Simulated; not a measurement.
Kinetic energies: the exact non-interacting value of the Kohn-Sham orbitals and orbital-free approximations, as 100 (|E| - |E exact|)/|E exact|, negative where the magnitude is too small. Species: Og [Rn] 5f14 6d10 7s2 7p6; Po4+ [Hg]; Ag+ [Kr] 4d10. Calculated with a radial shooting solver on a logarithmic mesh with Libxc functionals: non-relativistic Kohn-Sham, PBE, spin-polarised, spherical densities, point nucleus. Every spin shell is full or empty, so the densities are truly spherical. Functionals are evaluated on that one density, not self-consistently.

functional,Og,Po4+,Ag+
exact (hartree),46322.7,20672.5,5197.12
Thomas-Fermi,-4.08,-4.53,-5.39
von Weizsacker,-68.94,-65.17,-57.59
TF + vW,+26.98,+30.30,+37.02
TF + vW/5,+2.13,+2.43,+3.10
LC94,+0.03,+0.03,+0.07
APBEK,+0.04,+0.06,+0.13
revAPBEK,+0.15,+0.19,+0.32
Thakkar,-0.89,-0.78,-0.54
Pearson,-0.74,-0.81,-0.93
LKT,+13.75,+15.64,+19.65
PG1,+10.68,+12.19,+15.46
DePristo-Kress,-0.21,-0.19,-0.08
Ernzerhof,-0.46,-0.46,-0.39

Timing: 3 timed runs behind this took 0.31 to 0.54 s of wall time each, on one thread (processor not recorded).
